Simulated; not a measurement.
Values are calculated unless marked as measured or tabulated.
The nuclear charge of neutral actinium is varied continuously with 89 electrons held in [Rn] 6d1 7s2. Level of theory: scalar-relativistic Kohn-Sham, PBEsol, spin-polarised, spherical densities, finite nucleus; open shells are filled with parallel spins first (spin-orbit coupling, left out, can overturn this in heavy ions); Fermi nuclear charge, rms radius 5.6697 fm (a radial shooting solver on a logarithmic mesh with Libxc functionals). By the Hellmann-Feynman theorem dE/dZ = E(electron-nucleus)/Z, the electronic potential at the nucleus (averaged over a nucleus of fixed radius). The scalar-relativistic energy here is not variational (the density holds large components alone), so the two differ by a part that grows with Z.

| Z | E (hartree) | E(electron-nucleus)/Z (hartree) | HOMO | e(HOMO) (eV) | <r> HOMO (bohr) |
|---|---|---|---|---|---|
| 88.8 | -25538.3069 | -723.855 | 6d | -1.285 | 3.763 |
| 89 | -25685.0599 | -726.530 | 6d | -2.467 | 3.511 |
| 89.2 | -25832.3640 | -729.208 | 6d | -3.760 | 3.320 |
| 89.4 | -25980.2200 | -731.891 | 6d | -5.149 | 3.168 |
| 89.6 | -26128.6290 | -734.578 | 6d | -6.626 | 3.041 |
| 89.8 | -26277.5921 | -737.270 | 6d | -8.183 | 2.932 |
| 90 | -26427.1103 | -739.967 | 6d | -9.813 | 2.837 |

The central difference of E at Z = 89 is -735.143 hartree, to compare with the third column; the second derivative is -13.8 hartree.

Cost: 7 timed runs behind this needed 0.28 to 0.4 s of wall time each (median 0.32 s), on one thread (processor not recorded).
